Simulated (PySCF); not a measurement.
Several orderings of computed values.

All species are isolated and taken at one optimised geometry, non-relativistic unless stated. Electronic properties by PySCF.

The conformers computed, where there is a choice (atom-mapped SMILES and torsion angles):
- `[CH3:1][C:2]([CH3:3])([CH3:4])[c:5]1[cH:6][s:7][n:8][n:9]1`: C1–C2–C5–C6 0°
- `[CH:1]#[C:2][P@@:3](=[O:4])([CH:5]=[CH2:6])[C:7]([CH3:8])([CH3:9])[CH3:10]`: C2–P3–C5–C6 -132°, C2–P3–C7–C8 -56°
- `[CH3:1][c:2]1[o:3][c:4]([C:5]([CH3:6])([CH3:7])[CH3:8])[cH:9][p:10]1`: O3–C4–C5–C6 -2°
- `[CH3:1][CH2:2][C:3]#[C:4][SiH2:5][PH2:6]`: H–P6–Si5–C4 46°, H–P6–Si5–C4 -46°
- `[CH3:1][C:2]([CH3:3])([CH3:4])[c:5]1[n:6][n:7][cH:8][s:9]1`: C1–C2–C5–N6 -3°
- `[CH3:1][O:2][C@@H:3]([CH3:4])[N+:5]1([CH3:6])[CH2:7][CH2:8][CH2:9]1`: C1–O2–C3–C4 78°, O2–C3–N5–C6 -64°
- `[CH2:1]=[CH:2][P@@:3](=[O:4])([C:5]#[C:6][CH3:7])[CH:8]([CH3:9])[CH3:10]`: C1–C2–P3–O4 3°, C2–P3–C8–C9 -172°
- `[CH2:1]=[C:2]([CH3:3])[P:4]([C:5]([CH3:6])=[O:7])[CH:8]1[CH2:9][CH2:10]1`: C1–C2–P4–C5 118°, C2–P4–C5–C6 -67°, C2–P4–C8–C9 136°

The conformers of `C#CP1(=O)CCCCCC1`, `C=CC1=C(C)[P@](C)(=O)CC1`, `C=C[P@@](C)(=O)C1=CCCC1` and `CC[P@H](=S)CCCO` aren't listed.

Problem. Rank by HOMO–LUMO gap, lowest first (PBE0/pcSseg-1 at GFN2-xTB geometries).
A. `Cc1oc(C(C)(C)C)cp1`
B. `C#CP1(=O)CCCCCC1`
C. `s1cc(C(C)(C)C)nn1`
D. `CC(C)(C)[P@@](C#C)(C=C)=O`
E. `C=C[P@@](C)(=O)C1=CCCC1`
F. `C=CC1CC[P@@](=O)(C=1C)C`

Solution. F (5.52 eV), A (5.75 eV), C (5.97 eV), E (6.65 eV), D (6.78 eV), B (7.40 eV).

Problem. Rank by smallest rotational constant, lowest first (GFN2-xTB).
A. `CC1=PC=C(C(C)(C)C)O1`
B. `CC(C)(C)c1nncs1`
C. `CCC#C[SiH2]P`
D. `CO[C@@H](C)[N+]1(C)CCC1`
E. `n1nscc1C(C)(C)C`

Solution. A (0.651 GHz), C (0.722 GHz), E (0.853 GHz), B (0.950 GHz), D (1.053 GHz).

Problem. Give the two extremes of that set in cm⁻¹.

Solution. `Cc1oc(C(C)(C)C)cp1`: 0.0217 cm⁻¹; `CO[C@@H](C)[N+]1(C)CCC1`: 0.0351 cm⁻¹.

Problem. Rank by dipole moment, highest first (PBE0/pcSseg-1 at GFN2-xTB geometries).
A. `CC(=C)P(C1CC1)C(=O)C`
B. `CC(C)(C)c1csnn1`
C. `c1(C)oc(C(C)(C)C)cp1`
D. `CC(C)(C)c1nncs1`
E. `C#C[P@@](=O)(C=C)C(C)(C)C`
F. `C=C[P@@](=O)(C#CC)C(C)C`

Solution. F (4.17 D), E (3.74 D), B (3.43 D), D (3.16 D), A (2.14 D), C (1.70 D).

Problem. By how much do the two ends of that ranking differ?

Solution. By 2.47 D, between `C=C[P@@](=O)(C#CC)C(C)C` and `Cc1oc(C(C)(C)C)cp1`.

Problem. Rank by HOMO energy, highest first (PBE0/pcSseg-1 at GFN2-xTB geometries).
A. `CC1=PC=C(C(C)(C)C)O1`
B. `CO[C@@H](C)[N+]1(C)CCC1`
C. `C=C(C)P(C(C)=O)C1CC1`
D. `C([P@](C#C)(C(C)(C)C)=O)=C`
E. `CC(C)(C)c1csnn1`
F. `[SiH2](P)C#CCC`
G. `CC[P@H](=S)CCCO`
H. `CC(C)(C)c1nncs1`

Solution. A (-6.25 eV), C (-6.56 eV), G (-6.83 eV), F (-7.16 eV), E (-7.37 eV), H (-7.50 eV), D (-7.64 eV), B (-11.97 eV).

Problem. By how much do the two ends of that ranking differ?

Solution. By 5.72 eV, between `Cc1oc(C(C)(C)C)cp1` and `CO[C@@H](C)[N+]1(C)CCC1`.

Run times: 12 timed runs behind this (PBE0/pcSseg-1 NMR shielding; inputs of 15 to 25 atoms) took 36 s to 3.8 min of wall time each (median 69 s), on one thread of various Arm Neoverse processors (where recorded). Some hosts were shared, so the times are rough.
